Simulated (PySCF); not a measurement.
In(H)3(MeCN) (C₂H₆InN), SMILES CC#N.[InH3] (of its parts, which are bonded in the computed structure), neutral, multiplicity 1.

Geometry: B3LYP-D3(BJ)/def2-SVP. The structure was generated by enumeration; whether it is a known compound was not checked. The def2 effective core potentials stand for the cores of In; spin–orbit coupling is left out.

Method: M06-2X/def2-TZVP run with PySCF.

Gas-phase values at a fixed geometry.

```yaml
total_energy: -324.57651 hartree
point_group: C3
highest_occupied_level: -8.18 eV
lowest_empty_level: 0.35 eV
orbital_gap: 8.53 eV
dipole_moment: 7.25 D
quadrupole, principal values (traceless, Buckingham form, about the centre of nuclear charge): -14.36, -14.36, 28.71 D·Å
mean_static_polarisability: 70.2 bohr³ (10.40 Å³)
polarisability_principal_values: 63.0, 63.0, 84.6 bohr³
```
